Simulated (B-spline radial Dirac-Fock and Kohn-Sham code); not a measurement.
The free radium atom: differential elastic cross section for electrons at 633 eV

Method: relativistic (Dirac) partial waves in the static field of the Dirac-Fock atom with Furness-McCarthy exchange, without polarisation or absorption potentials. Computed with a B-spline atomic structure program.

```
θ (°)  dσ/dΩ (a₀²/sr)  Sherman function
    0             480             0.000
  0.5             473             0.000
    1             454             0.000
    2             388             0.000
    4             224             0.000
    8            59.6             0.002
   12            21.3             0.002
   16            9.48             0.000
   24            2.71            -0.024
   32           0.964            -0.035
   45           0.834             0.079
   60           0.248             0.147
   75           0.133            -0.216
   90           0.494            -0.001
  105           0.101             0.064
  120           0.186            -0.217
  135           0.424            -0.106
  150          0.0267            -0.245
  165           0.386             0.027
  180           0.990             0.000
```

Question: What integrated cross sections go with this distribution?

Answer: The total elastic cross section is 20.4 a₀², the first transport cross section 3.63 a₀² and the second, weighted with (3/2) sin²θ, 4.48 a₀². The mean deflection is ⟨1 − cos θ⟩ = 0.178, and 7.6 % of the collisions scatter beyond 90°.

On this grid of angles the cross section has minima near 75°, 105°, 150°, from interference among the few low partial waves with large phase shifts.

Phase shifts modulo π (rad) for κ = −1 to −5: -0.324, 0.546, 1.431, -0.967, -0.054.
